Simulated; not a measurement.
All-electron atom: Es51+ in [Kr] 4d10 4f2. All-electron calculation, Dirac Kohn-Sham, PBE, spin-unpolarised, spherical densities, finite nucleus; open shells fill j = l - 1/2 first; Fermi nuclear charge, rms radius 5.85 fm (estimated from 0.836 A^(1/3) + 0.57 fm). Program: a radial shooting solver on a logarithmic mesh with Libxc functionals.

Normalised radial functions P(r) = r R(r) (large component), r in bohr:

r            4s1/2   4f5/2
0.0007295   0.3264  0.0000
0.0009274   0.3763  0.0000
0.001179    0.4304  0.0000
0.001487    0.4854  0.0000
0.00189     0.5427  0.0000
0.002403    0.5964  0.0000
0.003055    0.6404  0.0000
0.003883    0.6661  0.0000
0.004936    0.6617  0.0001
0.006275    0.6127  0.0002
0.007978    0.5033  0.0004
0.01006     0.3270  0.0009
0.01279     0.0664  0.0021
0.01626    -0.2606  0.0046
0.02067    -0.6092  0.0104
0.02628    -0.8930  0.0227
0.0334     -0.9877  0.0486
0.04246    -0.7669  0.1003
0.05398    -0.1821  0.1981
0.06808     0.6040  0.3630
0.08654     1.2856  0.6350
0.11        1.3465  1.0216
0.1399      0.5102  1.4831
0.1778     -0.9125  1.8998
0.226      -2.0712  2.0908
0.2873     -2.2437  1.9084
0.3653     -1.5282  1.3810
0.4606     -0.6863  0.7668
0.5856     -0.1819  0.2911
0.7444     -0.0260  0.0689
0.9464     -0.0017  0.0089

4s1/2: eigenvalue -4039.4 eV, 3 radial nodes at r = 0.0135, 0.0571, 0.153 bohr, <r> = 0.270 bohr, 90 % of the charge inside 0.384 bohr. 4f5/2: eigenvalue -2759.7 eV, 0 radial nodes, <r> = 0.265 bohr, 90 % of the charge inside 0.395 bohr.

Cost: the run behind this took 0.14 s on one thread (processor not recorded).
